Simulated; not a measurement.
Worked example: the step energy

An elementary step of CH₆Cl₂OSi, closed shell (SiH₂Cl₂ ([Cl][SiH2][Cl]) + CH₄O ([CH3][OH]) → CH₅ClOSi ([CH3][O][SiH2][Cl]) + HCl; Si–Cl, H–O broken or loosened, Si–O, Cl–H formed or tightened). “Start” and “end” are the PBE0-D4/def2-TZVP structures reached by relaxing down either side of its saddle point, with the molecules still in contact.

Basis: def2-TZVPP and def2-QZVPP; cores frozen in the correlated methods.

Energies in eV:

| quantity | end | start |
| --- | --- | --- |
| Hartree–Fock, triple zeta (X = 3) | -36037.13613 | -36036.95387 |
| Hartree–Fock, quadruple zeta (X = 4) | -36038.24773 | -36038.04952 |
| MP2 correlation, X = 3 | -25.39976 | -25.38416 |
| MP2 correlation, X = 4 | -27.58617 | -27.60366 |
| CCSD(T) correlation, X = 3 | -28.14724 | -28.12668 |

**Question.** Work out the step energy at the basis limit: extrapolate Hartree–Fock as E(X) = E∞ + A exp(−7.88 √X) and the MP2 correlation as E(X) = E∞ + B X^−2.97 (the exponents that Neese and Valeev fitted for def2-TZVPP and QZVPP), then add CCSD(T) − MP2 in triple zeta.

**Answer.** Each step is linear, so take the differences first (end − start): Hartree–Fock -0.18226 (X = 3) and -0.19821 (X = 4); MP2 correlation -0.01560 and 0.01749; CCSD(T) correlation -0.02056.
Two points give E∞ = E(4) + w [E(4) − E(3)], with w = 1/(exp(7.88 (2 − √3)) − 1) = 0.1377 for Hartree–Fock and w = 1/((4/3)^2.97 − 1) = 0.7407 for the correlation.
Hartree–Fock: -0.19821 + 0.1377 × (-0.01595) = -0.2004 eV.
MP2 correlation: 0.01749 + 0.7407 × 0.03309 = 0.0420 eV.
CCSD(T) − MP2: -0.02056 − (-0.01560) = -0.0050 eV.
Sum: -0.2004 + 0.0420 + (-0.0050) = -0.1634 eV, or -3.77 kcal/mol. Plain CCSD(T) in triple zeta gives -0.2028 eV, so the larger basis shifts the result by 0.0394 eV.

T1 diagnostic: at most 0.011.

The step is the kind of ligand exchange by which a precursor binds to a hydroxyl group, or is hydrolysed, in atomic layer deposition of oxides.

Labels in which every atom is bracketed show which atoms are joined, not bond orders.

For scale, one of the runs: CCSD(T)/def2-TZVPP, 272 basis functions, launched by `dft run in.yaml --threads 8 --pin off --events-out ev --progress --plain --max-ram 19148MiB`. Time: 2.1 min of wall clock on 8 CPU threads of an Arm Neoverse V2; the host was shared. Peak host memory: 6.9 GiB.
